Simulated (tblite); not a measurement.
Compound: C9H9 (doublet state).
Atom-mapped SMILES: `[C:1]#[C:2][C:3]1([CH2:4][CH:5]=[C:6]=[CH2:7])[CH2:8][CH2:9]1` (hydrogens: H10, H11 on C4; H12 on C5; H13, H14 on C7; H15, H16 on C8; H17, H18 on C9)

A start from a force field or distance geometry was refined with GFN2-xTB geometry optimisation, gas phase (tblite 0.8.0). Values at the start:

```tsv
coordinate	start
C1≡C2	1.542 Å
C2–C3	1.442 Å
C3–C4	1.504 Å
C3–C8	1.521 Å
C4–C5	1.506 Å
C4–H10	1.113 Å
C5=C6	1.303 Å
C5–H12	1.086 Å
C6=C7	1.304 Å
C7–H13	1.085 Å
C7–H14	1.085 Å
C8–C9	1.498 Å
C8–H15	1.081 Å
C8–H16	1.082 Å
C1–C2–C3	178.6°
C2–C3–C4	116.5°
C2–C3–C8	117.3°
C2–C3–C9	116.0°
C3–C4–C5	114.9°
C4–C3–C8	118.0°
C5–C6–C7	179.5°
C8–C3–C9	59.0°
C2–C3–C4–C5	66°
C2–C3–C8–C9	105°
C2–C3–C9–C8	-108°
C3–C4–C5–C6	92°
```

Task: How do these coordinates change at the GFN2-xTB level?

Result: 
| coordinate | GFN2-xTB (Å or °) | change |
| --- | --- | --- |
| C1≡C2 | 1.202 | -0.340 |
| C4–H10 | 1.093 | -0.020 |
| C3–C4 | 1.520 | +0.016 |
| C3–C8 | 1.510 | -0.011 |
| C6=C7 | 1.294 | -0.010 |
| C7–H13 | 1.079 | -0.006 |
| C5=C6 | 1.297 | -0.006 |
| C7–H14 | 1.079 | -0.006 |
| C5–H12 | 1.082 | -0.004 |
| C8–H16 | 1.079 | -0.003 |
| C8–C9 | 1.496 | -0.002 |
| C2–C3 | 1.443 | +0.001 |
| C4–C5 | 1.505 | -0.001 |
| C8–H15 | 1.080 | -0.001 |
| C1–C2–C3 | 166.4 | -12.2 |
| C3–C4–C5 | 110.2 | -4.7 |
| C2–C3–C4 | 113.7 | -2.8 |
| C2–C3–C9 | 118.4 | +2.4 |
| C2–C3–C8 | 116.0 | -1.3 |
| C4–C3–C8 | 119.2 | +1.2 |
| C5–C6–C7 | 178.5 | -1.0 |
| C8–C3–C9 | 59.5 | +0.5 |
| C3–C4–C5–C6 | 107 | +15 |
| C2–C3–C8–C9 | 109 | +4 |
| C2–C3–C4–C5 | 70 | +4 |
| C2–C3–C9–C8 | -105 | +3 |

The energy falls by 55.7 kcal/mol over 92 L-BFGS steps, the largest force on an atom goes from 9.58 to 0.010 eV/Å, and the atoms move by 0.297 Å rms after alignment. The bond that changes most is C1≡C2 (ends: carbon bonded to C; carbon bonded to 2 C), which shortens by 0.340 Å. Bonds longer at the end by more than 0.005 Å: 1 of 18; shorter: 9. Among the dihedrals that turn most is H11–C4–C5–H12, from 149° to 170°. Rotational constants go from 2544, 1026, 865.8 to 2981, 1027, 875.6 MHz.

The run took 0.68 s wall on an Arm Neoverse V1 with one thread, no GPU (shared host).

Its GFN2-xTB frequencies are all real (lowest 36 cm⁻¹).

One conformer stands for the species.

These are computed values.
